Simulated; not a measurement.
A structure relaxed at r2SCAN-D4/def2-SVP, charge 0, singlet:

```xyz
32

Si    0.052    0.477    0.189
C     0.238    2.216    0.877
H    -0.124    2.972    0.160
H     1.293    2.449    1.100
H    -0.334    2.343    1.810
N    -1.552    0.277   -0.464
C    -1.837   -0.480   -1.660
C    -2.730    0.661    0.277
H    -2.369   -1.433   -1.445
H    -0.903   -0.728   -2.185
H    -2.479    0.093   -2.360
H    -2.459    1.255    1.164
H    -3.417    1.277   -0.339
H    -3.314   -0.215    0.633
N     0.306   -0.683    1.464
C    -0.434   -1.918    1.574
C     1.435   -0.599    2.361
H     0.187   -2.811    1.340
H    -1.289   -1.912    0.881
H    -0.830   -2.064    2.600
H     1.947    0.370    2.256
H     1.121   -0.697    3.421
H     2.189   -1.394    2.172
N     1.225    0.220   -1.073
C     1.418    1.173   -2.142
C     1.914   -1.032   -1.279
H     2.491    1.414   -2.286
H     0.893    2.116   -1.926
H     1.037    0.800   -3.118
H     1.743   -1.704   -0.424
H     1.576   -1.559   -2.198
H     3.008   -0.882   -1.380
```

**Question.** Give its formula, name or SMILES and point group.

**Answer.** SiMe(NMe2)3 (C₇H₂₁N₃Si). Point group C3 (tolerance 0.1 Å).

**Question.** Summarise the bond lengths by kind (pairs closer than 1.2 times the sum of covalent radii, bridged metal pairs left out).

**Answer.** 6 × C–N 1.44 Å; 3 × N–Si 1.74 Å; 1 × C–Si 1.88 Å; 21 × C–H 1.10 to 1.11 Å.

Cost: the r2SCAN-D4/def2-SVP relaxation behind this (32 atoms in its input) took 88 s on 4 threads of Arm Neoverse V2. The command was `dft run in.yaml --threads 4 --pin off --events-out ev --progress --plain --max-ram 6963MiB`. The host was shared, and the program was a development build.
